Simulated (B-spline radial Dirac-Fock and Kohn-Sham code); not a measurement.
**U: non-radiative channels of the 2s vacancy**

System: the free uranium atom, configuration [Rn] 5f3 6d1 7s2.

Level of theory: independent-particle radiative and Coulomb Auger rates from relativistic LDA hole-state orbitals, with Dirac-Fock energies; an atomic code on a B-spline grid. Kinetic energies are configuration averages from the vacuum level; the two-hole energies are estimated from single-hole states.

```csv
transition,kinetic energy (eV),width (meV),share (%)
L1-L3M3,167.5,461,3.3
L1-L2N7,389.7,270,1.9
L1-L3M4,726.4,3440,24.7
L1-L3M5,913.7,4220,30.3
L1-L3N1,3090.6,252,1.8
L1-L3N4,3757.4,515,3.7
L1-L3N5,3802.9,610,4.4
L1-L3N6,4159.4,350,2.5
L1-L3N7,4171.0,421,3.0
L1-M4M5,14376.0,294,2.1
```

Coster-Kronig rates are the weakest part of this model and often come out 1.5 to 2.5 times too large. The listed channels hold 78 % of the non-radiative rate. Summed by principal shells, of 13.9 eV in all: LLM 58.3 %, LLN 21.1 %, LMM 10.1 %, LMN 4.4 %, LLO 4.0 %, LMO 0.9 %.

Values without a named source are computed, but for edge energies of neutral atoms, which are taken from tables.
